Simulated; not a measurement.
Neutral roentgenium, 111 electrons, occupied as [Rn] 5f14 6d9.5 7s1 7d0.5 (fractional occupations, a model configuration). Method: scalar-relativistic Kohn-Sham, TASK exchange with Perdew-Wang LDA correlation, spin-polarised, spherical densities, finite nucleus; open shells are filled with parallel spins first (spin-orbit coupling, left out, can overturn this in heavy ions); meta-GGA in the generalised Kohn-Sham scheme; Fermi nuclear charge, rms radius 6.05 fm (estimated from 0.836 A^(1/3) + 0.57 fm); computed with a radial shooting solver on a logarithmic mesh with Libxc functionals.

Unscreened Slater integrals over Kohn-Sham orbitals (eV). They are taken over the spin-up orbitals.

integral        value
F0(7d,7d)      1.2077
F2(7d,7d)     0.69417
F4(7d,7d)     0.47225
F0(7d,6d)      1.4918
F2(7d,6d)    0.026948
F4(7d,6d)   0.0022977
G0(7d,6d)  0.00070294
G2(7d,6d)  0.00076808
G4(7d,6d)  0.00058856
F0(7d,7s)      1.4915
G2(7d,7s)  0.00076608
F0(7d,6p)      1.4921
F2(7d,6p)    0.012358
G1(7d,6p)   0.0010866
G3(7d,6p)  0.00071336
F0(6d,6d)      13.744
F2(6d,6d)      7.1840
F4(6d,6d)      4.7681
F0(6d,7s)      11.385
G2(6d,7s)      4.1063
F0(6d,6p)      16.020
F2(6d,6p)      7.6653
G1(6d,6p)      8.5505
G3(6d,6p)      5.3498
F0(7s,7s)      10.179
F0(7s,6p)      12.377
G1(7s,6p)      1.4504
F0(6p,6p)      20.314
F2(6p,6p)      11.061

Derived for the open shells (J is the average intra-shell exchange parameter used in DFT+U). 6d: Racah B = F2/49 - 5 F4/441 = 0.09255 eV, C = 35 F4/441 = 0.3784 eV, C/B = 4.09, F4/F2 = 0.664, J = (F2 + F4)/14 = 0.8537 eV. 7d: Racah B = F2/49 - 5 F4/441 = 0.008813 eV, C = 35 F4/441 = 0.03748 eV, C/B = 4.25, F4/F2 = 0.680, J = (F2 + F4)/14 = 0.08332 eV.

Run time: the run behind this took 1.3 s (wall time) on one thread (processor not recorded).
